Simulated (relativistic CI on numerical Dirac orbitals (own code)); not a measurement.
Radial Dirac CI calculation of Lr LVI.

Command:

```sh
python run_levels.py task.json out
```

Input:

```
atom Lr  Z=103  charge=55  electrons=48
nucleus A=266  rms_radius_fm=5.9465
hamiltonian dirac-coulomb  breit=on  qed=on  c_scale=1
orbitals kli  potential=per-configuration
slater_scale 1
correlation none
mixing on
grid step=0.0125 r_max=3.6
scf mixing=0.4 start=green max_iterations=84 tolerance=0.05 node_fill=0.05
configurations
  [Kr] 4d10 4f2
  [Ar] 3d10 4s2 4p5 4d10 4f3
  [Kr] 4d10 4f 5s
  [Kr] 4d10 4f 5p
  [Ar] 3d10 4s 4p6 4d10 4f3
end
```

Output:

```
SCF 1: [Kr] 4d10 4f2
 iter      energy (Ha)   residual   last orbital (Ha)
    1    -35091.456757   9.20e+00   -200.16344
    2    -35404.112756   5.11e+00   -159.18131
    3    -35536.812162   2.58e-01   -117.27640
    4    -35537.315908   1.73e-01   -118.48756
    5    -35537.452921   3.98e-03   -117.16203
SCF 2: [Ar] 3d10 4s2 4p5 4d10 4f3
 iter      energy (Ha)   residual   last orbital (Ha)
    1    -35050.152217   9.20e+00   -200.16344
    2    -35367.128807   5.10e+00   -159.02601
    3    -35501.082355   2.67e-01   -117.10447
    4    -35501.633377   1.79e-01   -118.36587
    5    -35501.778633   4.30e-03   -116.99783
SCF 3: [Kr] 4d10 4f 5s
 iter      energy (Ha)   residual   last orbital (Ha)
    1    -35083.934156   9.18e+00   -137.49414
    2    -35385.673950   5.10e+00   -117.27857
    3    -35514.589825   2.47e-01    -95.87220
    4    -35514.993854   1.67e-01    -95.95080
    5    -35515.120969   2.86e-03    -95.22631
SCF 4: [Kr] 4d10 4f 5p
 iter      energy (Ha)   residual   last orbital (Ha)
    1    -35074.932603   9.18e+00   -122.29950
    2    -35376.903056   5.10e+00   -103.79081
    3    -35505.892663   2.45e-01    -84.54383
    4    -35506.283679   1.65e-01    -84.56567
    5    -35506.410656   2.57e-03    -83.92140
SCF 5: [Ar] 3d10 4s 4p6 4d10 4f3
 iter      energy (Ha)   residual   last orbital (Ha)
    1    -35028.871341   9.20e+00   -200.16344
    2    -35346.602845   5.10e+00   -159.05632
    3    -35480.691713   2.68e-01   -117.19716
    4    -35481.240237   1.81e-01   -118.48189
    5    -35481.389819   4.57e-03   -117.10644
orbital energies (Ha): 3d5/2 -280.0218  4d3/2 -134.9145  4d5/2 -131.3498  4s -171.9163  4p1/2 -164.8033  4p3/2 -145.7692  4f5/2 -118.2946  4f7/2 -117.1620
configuration averages (Ha): Dirac-Coulomb, Breit, QED
  4s2 4p6 4f2                 -35537.452921   56.082688   41.138093
  4s2 4p5 4f3                 -35501.778633   55.857093   41.096497
  4s2 4p6 4f 5s               -35515.120969   56.152726   41.222997
  4s2 4p6 4f 5p               -35506.410656   56.159304   41.161224
  4s 4p6 4f3                  -35481.389819   55.875047   40.943299
levels: no., configuration, term, J, E (cm-1), weight
   1 4s2 4p6 4f2            3H   4                0.0  0.79
   2 4s2 4p6 4f2            3F   2            46325.5  0.67
   3 4s2 4p6 4f2            3P   0           169611.6  0.72
   4 4s2 4p6 4f2            3H   5           225681.0  1.00
   5 4s2 4p6 4f2            1G   4           248814.0  0.43
   6 4s2 4p6 4f2            3F   3           252546.6  1.00
   7 4s2 4p6 4f2            1I   6           307134.8  0.67
   8 4s2 4p6 4f2            3P   2           312330.5  0.51
   9 4s2 4p6 4f2            3P   1           346777.2  1.00
  10 4s2 4p6 4f2            3H   6           481886.8  0.67
  11 4s2 4p6 4f2            3F   4           486426.8  0.59
  12 4s2 4p6 4f2            1D   2           554834.0  0.47
  13 4s2 4p6 4f2            1S   0           682301.7  0.72
  14 4s2 4p6 4f 5s          3F*  2          5102869.2  1.00
lowest total energy -35441.626653 Ha
end: converged
```

Against the reference input this run has: SCF tolerance 0.05. The reference run ends at -35441.627054 Ha with Breit and QED terms. The iteration limit was 84 against 150. This setting is bad on purpose; its numbers may not be properties of the ion.
